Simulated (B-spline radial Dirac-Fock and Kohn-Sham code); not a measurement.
These are calculated numbers from an atomic code on a B-spline grid; the model is multi-electron Dirac-Fock with separately optimised hole states, Breit and Lamb-shift corrections added in first order. No correlation.

Q: An atom or ion in its tabulated ground configuration has these computed binding energies (the last is its least bound level). Which is it?

| level | binding energy (eV) |
| --- | --- |
| 1s | 6591.8 |
| 2s | 826.6 |
| 2p1/2 | 705.6 |
| 3s | 139.5 |
| 3p1/2 | 102.4 |
| 3p3/2 | 101.1 |
| 3d | 48.93 |

A: Mn³⁺: Z = 25 with 22 electrons, [Ar] 3d4. The hydrogen-like estimate √(E/Ry) = 22.0 for the K level lies 3.0 below Z; the outermost level, at 48.93 eV, fixes the charge.

Q: Identify the element and charge state from the binding energies below (tabulated ground configuration; the least bound level is included).

| level | binding energy (eV) |
| --- | --- |
| 1s | 65958.0 |
| 3p1/2 | 2990.4 |
| 3d3/2 | 2338.1 |
| 3d5/2 | 2283.5 |
| 4p3/2 | 957.2 |
| 4d5/2 | 777.9 |
| 4f | 579.6 |

A: Hf²¹⁺: Z = 72 with 51 electrons, [Kr] 4d10 4f5. The hydrogen-like estimate √(E/Ry) = 69.6 for the K level lies 2.4 below Z (screening lowers it, relativity raises it); the outermost level, at 579.6 eV, fixes the charge.

Q: Identify the element and charge state from the binding energies below (tabulated ground configuration; the least bound level is included).

| level | binding energy (eV) |
| --- | --- |
| 2s | 17934.1 |
| 2p1/2 | 17311.7 |
| 2p3/2 | 15372.8 |
| 3s | 6440.3 |
| 3p1/2 | 6171.3 |
| 3p3/2 | 5710.3 |
| 3d | 5237.7 |

A: Hg⁵³⁺: Z = 80 with 27 electrons, [Ar] 3d9.

Q: Identify the element and charge state from the binding energies below (tabulated ground configuration; the least bound level is included).

```csv
level,binding energy (eV)
L3,23568.1
M1,9865.9
M3,8047.1
M5,7141.1
N1,4343.7
N4,3404.6
"N6,7",2974.1
```

A: Fm⁵³⁺: Z = 100 with 47 electrons, [Kr] 4d10 4f1.
